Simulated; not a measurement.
`[SiH3]CC=S` + `[BH2][SbH][CH3]` → `[BH2][SbH][SiH3]` + `CCC=S`  (formal exchange of groups at the Si–C bond)

Program: an electronic-structure code. Geometries: PBE0-D4/def2-TZVP. ΔE: electronic, gas phase. CBS: MP2 limit from def2 TZ/QZ plus the TZ coupled-cluster correction, frozen cores. Functionals use def2-TZVPP. Elements past krypton have def2 core potentials. For Sb outer-core shells are correlated without core-valence functions, which leaves a few kJ/mol of doubt a bond. Each species was taken in one conformer, which may not be the lowest.

```tsv
level	ΔE (kJ/mol)
BLYP-D4	-21.6
B97M-V	-23.0
PBE0-D4	-32.5
r2SCANh-D4	-27.8
CAM-B3LYP-D4	-25.6
PBE	-30.0
BLYP	-23.3
HF/CBS(def2)	-29.4
```

(1) What does CCSD(T)/CBS give? (Estimate.)

Largest T1 diagnostic among the species: 0.016.

Answers

(1) The program gave: -26.9 kJ/mol. The listed levels differ from it by 5.3, 3.9, -5.6, -0.9, 1.3, -3.1, 3.6, -2.5 kJ/mol.

In def2-TZVPP, CCSD(T) changes the Hartree–Fock value by +4.5 kJ/mol (the triples alone add +1.0 kJ/mol) and MP2 changes it by +5.6 kJ/mol. At CCSD(T), def2-SVP lies −17.6 kJ/mol from the extrapolated value and def2-TZVPP +1.1 kJ/mol.

CCSD(T)/CBS has its own doubt, a few kJ/mol and more with outer-core shells, so smaller differences from it don't rank the levels.

Wall-clock times of runs on species here (9 to 10 atoms): BLYP-D4/def2-TZVPP single point (4 runs), 1.1 to 3.3 s each; PBE0-D4/def2-TZVP vibrational analysis (4 runs), 66 s to 3.3 min each. They ran on 2 threads of various AMD EPYC, Arm Neoverse and Intel Xeon processors. The hosts were shared, so the times are rough. The program was a development build.
